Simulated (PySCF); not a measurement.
## Continuum solvent and chemical shifts

Geometry (Å), atoms numbered from 1 in this order:
```xyz
20

C    -3.108   -0.538    0.086
C    -1.716   -0.506   -0.494
O    -0.806   -0.206    0.529
C     0.539   -0.252    0.157
C     1.375   -0.209    1.442
O     2.714    0.093    1.119
Si    2.849    0.957   -0.319
C     1.011    0.906   -0.737
H    -3.176   -1.293    0.883
H    -3.367    0.440    0.520
H    -3.848   -0.781   -0.691
H    -1.463   -1.485   -0.952
H    -1.655    0.248   -1.305
H     0.750   -1.209   -0.368
H     0.939    0.560    2.108
H     1.334   -1.173    1.972
H     3.739    0.236   -1.277
H     3.391    2.330   -0.102
H     0.531    1.837   -0.387
H     0.766    0.770   -1.800
```

GIAO PBE0/pcSseg-1 in PySCF 2.14.0 with density-fitted response routines on one PBE0-D3(BJ)/def2-SVP conformer, non-relativistic, equivalent nuclei averaged. Solvents enter as an IEF-PCM continuum (chloroform with ε = 4.7, water with ε = 78.4) around the gas-phase geometry. Shifts are referred to TMS computed in the same medium.

Gas phase, δ in ppm: C4 80.7, C5 73.0, C2 66.3, C1 17.4, C8 15.6, Si7 9.5, H18 5.17, H17 5.03, H16 4.14, H14 3.67, H13 3.55, H15 3.42, H12 3.04, H20 1.40. Dipole moment 2.40 D.

(1) How does each δ change in the continuum?

(2) Which of the listed nuclei move most (in ppm), and what does the model miss? (N and O are left out, as their reference compounds move with the solvent too.)

Answers

(1) 
```tsv
atoms	environment	Δδ, chloroform	Δδ, water
C4	sp3 CH bonded to O	+0.1	+0.1
C5	sp3 CH2 bonded to O	+0.6	+0.9
C2	sp3 CH2 bonded to O	+0.5	+0.6
C1	methyl carbon	+0.3	+0.5
C8	sp3 CH2 bonded to Si	+0.7	+1.1
Si7	silicon bonded to C, O, 2 H, in a 5-membered ring	+1.7	+2.5
H18	hydrogen on a silicon bonded to C, O, in a 5-membered ring	-0.03	-0.05
H17	hydrogen on a silicon bonded to C, O, in a 5-membered ring	-0.03	-0.04
H16	hydrogen on an sp3 CH2 bonded to O	+0.03	+0.03
H14	hydrogen on an sp3 CH bonded to O	+0.15	+0.24
H13	hydrogen on an sp3 CH2 bonded to O	+0.08	+0.12
H15	hydrogen on an sp3 CH2 bonded to O	-0.02	-0.04
H12	hydrogen on an sp3 CH2 bonded to O	+0.11	+0.17
H20	hydrogen on an sp3 CH2 bonded to Si	+0.20	+0.31
```

Changes are relative to the gas phase. The dipole moment becomes 2.89 D in chloroform, 3.15 D in water.

(2) Si7 (silicon bonded to C, O, 2 H, in a 5-membered ring, +2.5 ppm) in water. A continuum only polarises the solute; specific hydrogen bonds, the anisotropy of aromatic solvents and changes of geometry or conformer are outside it.

Run times: 3 timed runs behind this (PBE0/pcSseg-1 NMR shielding; inputs of 20 atoms) needed 36 to 40 s of wall time each, on one thread of Arm Neoverse V1. The hosts were shared with other jobs.
